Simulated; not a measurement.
Valence configurations of Lv (all share [Rn]). Calculated with a radial shooting solver on a logarithmic mesh with Libxc functionals: scalar-relativistic Kohn-Sham, r2SCAN, spin-unpolarised, spherical densities, finite nucleus; meta-GGA in the generalised Kohn-Sham scheme; Fermi nuclear charge, rms radius 6.12 fm (estimated from 0.836 A^(1/3) + 0.57 fm). Energies are relative to 5f14 6d10 7s2 7p4; eigenvalues in eV.

valence,E (eV),e(5f),e(6d),e(7p),e(7s)
5f14 6d10 7s2 7p4,0.000,-127.75,-27.201,-5.359,-22.172
5f14 6d10 7s1.5 7p4.5,8.467,-128.91,-28.185,-5.768,-22.850
5f14 6d9.5 7s2 7p4.5,11.214,-130.15,-28.884,-5.850,-23.237
5f14 6d10 7s1 7p5,17.064,-130.05,-29.138,-6.160,-23.493
5f14 6d9.5 7s1.5 7p5,19.965,-131.28,-29.837,-6.244,-23.886
5f14 6d9 7s2 7p5,23.021,-132.53,-30.540,-6.327,-24.273
5f13.5 6d10 7s2 7p4.5,62.615,-133.86,-29.622,-5.867,-23.434
5f13 6d10 7s2 7p5,128.04,-140.00,-32.056,-6.367,-24.682
5f12.5 6d10 7s2 7p5.5,196.29,-146.17,-34.502,-6.862,-25.917
5f12.5 6d9.5 7s2 7p6,210.40,-148.60,-36.169,-7.327,-26.934

A standard periodic table (an extrapolation for this element) lists [Rn] 5f14 6d10 7s2 7p4 as the ground configuration; this level of theory agrees among the configurations tried. The energies are those of spherical spin-averaged densities, not of single terms.

Cost: 10 timed runs behind this needed 0.22 to 0.23 s of wall time each (median 0.23 s), on one thread (processor not recorded).
